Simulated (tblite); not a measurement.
Record of a relaxation.

C₆H₆GeN₂.
SMILES with atom numbers: `[CH3:1][C@@H:2]([C:3]#[N:4])[GeH2:5][C:6]#[C:7][C:8]#[N:9]` (hydrogens: H10, H11, H12 on C1; H13 on C2; H14, H15 on Ge5)

Computed with GFN2-xTB (tblite), gas phase: L-BFGS steps from a force-field or distance-geometry start until the largest atomic force falls under 0.01 eV/Å. 12 of its 42 geometries are shown.

Step 0: E = -639.5063 eV, largest atomic force 2.298 eV/Å
```
atom  x, y, z in Å  |  force x, y, z in eV/Å
C1     -1.534   -1.040    0.744   -0.773  -0.233   0.402
C2     -1.511    0.226   -0.127   -0.376   0.389   1.286
C3     -1.420    1.415    0.730   -0.240   0.841   0.327
N4     -1.369    2.371    1.384    0.003  -1.697  -1.102
Ge5     0.032    0.177   -1.308    0.200   0.305  -1.565
C6      1.628    0.124   -0.306    0.059  -0.021  -0.024
C7      2.649    0.093    0.340    1.920  -0.053   1.262
C8      3.844    0.054    1.107   -0.821   0.010  -0.548
N9      4.818    0.013    1.726   -0.960   0.042  -0.602
H10    -1.612   -1.938    0.102    0.122   0.416   0.326
H11    -0.631   -1.114    1.371   -0.364   0.014  -0.245
H12    -2.438   -1.024    1.410    0.821  -0.067  -0.457
H13    -2.436    0.275   -0.720    0.139   0.162   0.158
H14    -0.047   -1.082   -2.217    0.113   0.479   0.402
H15     0.025    1.457   -2.201    0.158  -0.587   0.380
```

Step 4: E = -639.7022 eV, largest atomic force 0.408 eV/Å
```
atom  x, y, z in Å  |  force x, y, z in eV/Å
C1     -1.546   -1.041    0.752   -0.293  -0.032   0.107
C2     -1.520    0.226   -0.099    0.132   0.109   0.103
C3     -1.433    1.411    0.721   -0.155  -0.303  -0.225
N4     -1.365    2.350    1.371    0.057  -0.010  -0.014
Ge5     0.042    0.187   -1.346    0.067   0.083  -0.077
C6      1.644    0.123   -0.302    0.306  -0.006   0.061
C7      2.670    0.093    0.355   -0.258   0.013  -0.150
C8      3.824    0.054    1.094    0.029  -0.012   0.034
N9      4.795    0.014    1.712   -0.299   0.013  -0.191
H10    -1.609   -1.925    0.112    0.031   0.081   0.054
H11    -0.647   -1.114    1.363   -0.021  -0.010   0.031
H12    -2.422   -1.028    1.406    0.151  -0.076   0.005
H13    -2.429    0.283   -0.710   -0.008   0.095   0.085
H14    -0.041   -1.064   -2.203    0.102   0.187   0.137
H15     0.034    1.438   -2.191    0.158  -0.132   0.039
```

Step 7: E = -639.7183 eV, largest atomic force 0.271 eV/Å
```
atom  x, y, z in Å  |  force x, y, z in eV/Å
C1     -1.554   -1.041    0.757    0.078  -0.006  -0.001
C2     -1.515    0.225   -0.097   -0.036  -0.073  -0.074
C3     -1.444    1.403    0.714    0.034   0.050   0.057
N4     -1.361    2.341    1.364    0.005  -0.027  -0.035
Ge5     0.050    0.193   -1.348   -0.038   0.015   0.124
C6      1.649    0.123   -0.310   -0.168   0.019  -0.212
C7      2.665    0.094    0.353    0.094   0.000   0.064
C8      3.814    0.054    1.090   -0.020  -0.005   0.003
N9      4.784    0.015    1.705   -0.056   0.000  -0.034
H10    -1.607   -1.919    0.116   -0.021  -0.042  -0.018
H11    -0.653   -1.115    1.363   -0.002  -0.007   0.056
H12    -2.419   -1.034    1.413   -0.081  -0.026   0.103
H13    -2.427    0.291   -0.702   -0.009   0.024  -0.009
H14    -0.033   -1.050   -2.192    0.084   0.038   0.030
H15     0.047    1.429   -2.189    0.137   0.039  -0.056
```

Step 11: E = -639.7271 eV, largest atomic force 0.109 eV/Å
```
atom  x, y, z in Å  |  force x, y, z in eV/Å
C1     -1.557   -1.046    0.764   -0.040  -0.017   0.010
C2     -1.521    0.217   -0.097   -0.042   0.021   0.078
C3     -1.443    1.397    0.713    0.010  -0.003   0.019
N4     -1.358    2.337    1.358    0.015   0.047   0.025
Ge5     0.044    0.204   -1.339   -0.003   0.030  -0.105
C6      1.650    0.127   -0.334    0.039   0.021   0.053
C7      2.655    0.095    0.347   -0.065   0.004  -0.057
C8      3.801    0.053    1.084    0.046  -0.002   0.017
N9      4.771    0.015    1.698   -0.014  -0.005   0.006
H10    -1.610   -1.923    0.118   -0.010  -0.019   0.058
H11    -0.656   -1.117    1.375   -0.021  -0.004  -0.013
H12    -2.422   -1.043    1.428    0.039  -0.005  -0.048
H13    -2.430    0.298   -0.702   -0.031  -0.048  -0.006
H14    -0.011   -1.036   -2.181    0.026  -0.043  -0.032
H15     0.083    1.430   -2.197    0.049   0.024  -0.006
```

Step 15: E = -639.7297 eV, largest atomic force 0.059 eV/Å
```
atom  x, y, z in Å  |  force x, y, z in eV/Å
C1     -1.559   -1.048    0.765    0.014   0.013  -0.003
C2     -1.527    0.218   -0.091    0.035  -0.001  -0.047
C3     -1.442    1.398    0.719   -0.023   0.005  -0.005
N4     -1.353    2.342    1.359    0.016  -0.022  -0.011
Ge5     0.041    0.209   -1.348    0.003  -0.019   0.029
C6      1.647    0.132   -0.338   -0.034   0.014   0.005
C7      2.652    0.096    0.342    0.041   0.005   0.013
C8      3.799    0.053    1.082   -0.031   0.001  -0.025
N9      4.768    0.014    1.699   -0.008  -0.006   0.005
H10    -1.613   -1.930    0.127   -0.001  -0.009  -0.003
H11    -0.660   -1.118    1.376    0.010   0.000   0.006
H12    -2.422   -1.046    1.428   -0.036   0.004   0.019
H13    -2.436    0.292   -0.700   -0.003  -0.006   0.047
H14     0.000   -1.039   -2.184    0.006   0.006  -0.018
H15     0.101    1.437   -2.202    0.012   0.015  -0.013
```

Step 19: E = -639.7304 eV, largest atomic force 0.030 eV/Å
```
atom  x, y, z in Å  |  force x, y, z in eV/Å
C1     -1.560   -1.048    0.767    0.000  -0.006   0.005
C2     -1.525    0.217   -0.093   -0.020  -0.013   0.019
C3     -1.444    1.397    0.718    0.026  -0.009  -0.011
N4     -1.350    2.340    1.358    0.002  -0.002   0.001
Ge5     0.041    0.209   -1.349   -0.002   0.009  -0.020
C6      1.644    0.136   -0.336   -0.006   0.003   0.015
C7      2.652    0.097    0.339   -0.019   0.007  -0.016
C8      3.797    0.053    1.079    0.022   0.001   0.012
N9      4.764    0.012    1.699   -0.003  -0.006   0.005
H10    -1.614   -1.931    0.130    0.002   0.009   0.005
H11    -0.660   -1.118    1.378   -0.005   0.002   0.005
H12    -2.425   -1.045    1.429    0.018   0.015  -0.015
H13    -2.439    0.289   -0.693   -0.013  -0.006  -0.007
H14     0.005   -1.038   -2.188    0.003   0.011  -0.009
H15     0.109    1.439   -2.204   -0.004  -0.015   0.011
```

Step 22: E = -639.7306 eV, largest atomic force 0.015 eV/Å
```
atom  x, y, z in Å  |  force x, y, z in eV/Å
C1     -1.559   -1.049    0.768   -0.001   0.008  -0.007
C2     -1.527    0.214   -0.093    0.001   0.004  -0.014
C3     -1.441    1.396    0.715    0.007  -0.006   0.011
N4     -1.347    2.338    1.357    0.009   0.001  -0.006
Ge5     0.040    0.209   -1.350    0.000  -0.002  -0.001
C6      1.640    0.139   -0.332   -0.005  -0.003  -0.004
C7      2.653    0.099    0.337   -0.001   0.005   0.006
C8      3.797    0.053    1.078   -0.003   0.003  -0.001
N9      4.762    0.010    1.701   -0.002  -0.006   0.001
H10    -1.614   -1.932    0.131    0.007  -0.003   0.010
H11    -0.659   -1.118    1.380   -0.011  -0.001   0.000
H12    -2.425   -1.042    1.427    0.008  -0.003   0.011
H13    -2.443    0.287   -0.690   -0.004  -0.005  -0.010
H14     0.007   -1.036   -2.192    0.004   0.009  -0.004
H15     0.112    1.439   -2.204   -0.009  -0.002   0.006
```

Step 26: E = -639.7308 eV, largest atomic force 0.016 eV/Å
```
atom  x, y, z in Å  |  force x, y, z in eV/Å
C1     -1.559   -1.048    0.768   -0.002  -0.009   0.008
C2     -1.527    0.214   -0.095   -0.003  -0.007   0.011
C3     -1.438    1.394    0.715   -0.008   0.006  -0.012
N4     -1.344    2.337    1.356    0.012  -0.003   0.000
Ge5     0.039    0.209   -1.351    0.001   0.001   0.000
C6      1.639    0.139   -0.330    0.005  -0.002  -0.001
C7      2.652    0.101    0.337   -0.006   0.003   0.002
C8      3.796    0.054    1.078   -0.004   0.001   0.005
N9      4.760    0.008    1.702   -0.002  -0.003  -0.002
H10    -1.613   -1.933    0.134   -0.002  -0.006   0.002
H11    -0.661   -1.117    1.381    0.009   0.009  -0.002
H12    -2.424   -1.041    1.429   -0.004   0.000   0.000
H13    -2.445    0.285   -0.690    0.008   0.004  -0.003
H14     0.009   -1.033   -2.195    0.003  -0.005  -0.008
H15     0.111    1.439   -2.203   -0.008   0.010   0.000
```

Step 30: E = -639.7310 eV, largest atomic force 0.022 eV/Å
```
atom  x, y, z in Å  |  force x, y, z in eV/Å
C1     -1.559   -1.049    0.770    0.005   0.003   0.005
C2     -1.529    0.211   -0.097    0.000  -0.006   0.003
C3     -1.436    1.392    0.711    0.009   0.000  -0.001
N4     -1.331    2.333    1.353    0.000   0.000  -0.004
Ge5     0.038    0.209   -1.352   -0.004   0.004  -0.021
C6      1.635    0.139   -0.329   -0.004   0.008  -0.012
C7      2.648    0.107    0.339   -0.009  -0.005  -0.002
C8      3.792    0.055    1.079    0.008  -0.005   0.016
N9      4.756    0.002    1.703    0.005   0.002   0.002
H10    -1.611   -1.937    0.140   -0.008   0.010   0.009
H11    -0.660   -1.112    1.383    0.006   0.001  -0.002
H12    -2.423   -1.039    1.433   -0.001  -0.008  -0.010
H13    -2.446    0.283   -0.693   -0.001  -0.005   0.002
H14     0.015   -1.029   -2.205   -0.002   0.003   0.006
H15     0.105    1.443   -2.200   -0.004  -0.001   0.010
```

Step 34: E = -639.7312 eV, largest atomic force 0.015 eV/Å
```
atom  x, y, z in Å  |  force x, y, z in eV/Å
C1     -1.558   -1.049    0.772    0.000  -0.001  -0.003
C2     -1.529    0.209   -0.097    0.004   0.003  -0.002
C3     -1.434    1.391    0.709    0.004  -0.001  -0.003
N4     -1.326    2.333    1.350    0.000   0.002  -0.004
Ge5     0.037    0.209   -1.354    0.007   0.000   0.013
C6      1.635    0.141   -0.331    0.009   0.005   0.000
C7      2.646    0.108    0.340    0.001  -0.007   0.005
C8      3.790    0.055    1.082   -0.013  -0.003  -0.006
N9      4.755    0.000    1.703   -0.008   0.003  -0.001
H10    -1.612   -1.938    0.144    0.004  -0.005  -0.005
H11    -0.658   -1.110    1.383   -0.002  -0.002   0.003
H12    -2.424   -1.040    1.433    0.003   0.005   0.004
H13    -2.446    0.281   -0.693   -0.002  -0.005   0.006
H14     0.017   -1.027   -2.208   -0.003  -0.004  -0.003
H15     0.102    1.446   -2.198   -0.003   0.009  -0.003
```

Step 37: E = -639.7312 eV, largest atomic force 0.012 eV/Å
```
atom  x, y, z in Å  |  force x, y, z in eV/Å
C1     -1.558   -1.049    0.773    0.000  -0.008  -0.001
C2     -1.529    0.208   -0.098   -0.002  -0.005   0.009
C3     -1.431    1.390    0.707   -0.003   0.005  -0.001
N4     -1.321    2.332    1.347    0.002   0.005  -0.002
Ge5     0.037    0.209   -1.355    0.000   0.005  -0.010
C6      1.635    0.143   -0.332   -0.004   0.001  -0.003
C7      2.644    0.108    0.341   -0.007  -0.005  -0.003
C8      3.788    0.054    1.083    0.008  -0.003   0.003
N9      4.753   -0.001    1.704   -0.002   0.002   0.006
H10    -1.611   -1.939    0.146    0.008  -0.004  -0.005
H11    -0.658   -1.109    1.384   -0.004  -0.004   0.001
H12    -2.423   -1.040    1.434    0.007   0.009   0.002
H13    -2.447    0.279   -0.692    0.002   0.000   0.002
H14     0.018   -1.026   -2.211   -0.001   0.001   0.001
H15     0.099    1.448   -2.196   -0.003  -0.001   0.001
```

Step 41: E = -639.7313 eV, largest atomic force 0.009 eV/Å
```
atom  x, y, z in Å  |  force x, y, z in eV/Å
C1     -1.557   -1.050    0.773    0.004   0.004   0.002
C2     -1.528    0.206   -0.098    0.003   0.003  -0.003
C3     -1.429    1.390    0.706   -0.003  -0.002   0.003
N4     -1.318    2.333    1.345    0.000   0.002  -0.005
Ge5     0.037    0.210   -1.357   -0.006   0.000   0.004
C6      1.635    0.145   -0.334   -0.001  -0.005   0.002
C7      2.642    0.106    0.342    0.005  -0.001  -0.002
C8      3.785    0.053    1.085   -0.005   0.000  -0.002
N9      4.751   -0.001    1.705   -0.004   0.000   0.004
H10    -1.610   -1.940    0.147    0.001   0.002   0.003
H11    -0.657   -1.109    1.385    0.007  -0.006   0.001
H12    -2.421   -1.038    1.435   -0.001  -0.005  -0.001
H13    -2.447    0.277   -0.691    0.002   0.003   0.000
H14     0.018   -1.025   -2.213    0.000   0.004  -0.002
H15     0.096    1.451   -2.195   -0.002   0.000  -0.005
```

Q: Summarise the path.

A: The energy falls by 5.19 kcal/mol from step 0 to step 41; nine tenths of that is first reached at step 6. It falls at every step. The largest force goes from 2.298 to 0.009 eV/Å. Among the bonds C2–Ge5 changes most, from 1.943 to 2.008 Å; the atoms move by 0.053 Å rms after alignment.

Q: Follow the three bonds and two angles with the largest change from start to end.

A: 
```tsv
step	E above end (kcal/mol)	largest force (eV/Å)	C2–Ge5 (Å)	Ge5–H15 (Å)	C7–C8 (Å)	C2–Ge5–H15 (°)	C6–Ge5–H14 (°)
0	5.19	2.298	1.943	1.562	1.421	108.9	109.3
2	1.56	2.032	2.010	1.504	1.353	109.0	108.9
4	0.67	0.408	1.999	1.510	1.370	109.2	109.0
5	0.53	0.449	2.004	1.503	1.368	109.3	108.9
7	0.30	0.271	2.004	1.495	1.366	109.7	108.7
9	0.19	0.123	1.998	1.495	1.366	110.4	108.2
11	0.10	0.109	1.997	1.497	1.364	111.8	107.1
12	0.07	0.080	2.001	1.497	1.364	112.2	106.8
14	0.05	0.066	2.007	1.497	1.365	112.5	106.6
16	0.03	0.030	2.009	1.498	1.365	112.7	106.6
18	0.02	0.032	2.008	1.499	1.364	112.8	106.6
20	0.02	0.026	2.007	1.500	1.364	113.0	106.7
21	0.02	0.020	2.008	1.500	1.364	113.1	106.7
23	0.01	0.017	2.008	1.499	1.365	113.1	106.7
25	0.01	0.014	2.008	1.498	1.365	113.1	106.8
27	0.01	0.023	2.007	1.499	1.364	113.0	106.8
29	0.01	0.029	2.007	1.499	1.364	112.9	106.8
30	0.01	0.022	2.008	1.499	1.364	112.8	106.8
32	0.00	0.014	2.009	1.499	1.365	112.8	106.8
34	0.00	0.015	2.008	1.498	1.365	112.7	106.7
36	0.00	0.014	2.008	1.499	1.364	112.7	106.8
37	0.00	0.012	2.008	1.499	1.364	112.6	106.8
39	0.00	0.016	2.008	1.499	1.364	112.5	106.8
41	0.00	0.009	2.008	1.498	1.365	112.5	106.8
```

The cost below is that of the whole relaxation. On an Arm Neoverse N1 with one thread (shared host), this took 0.49 s wall.
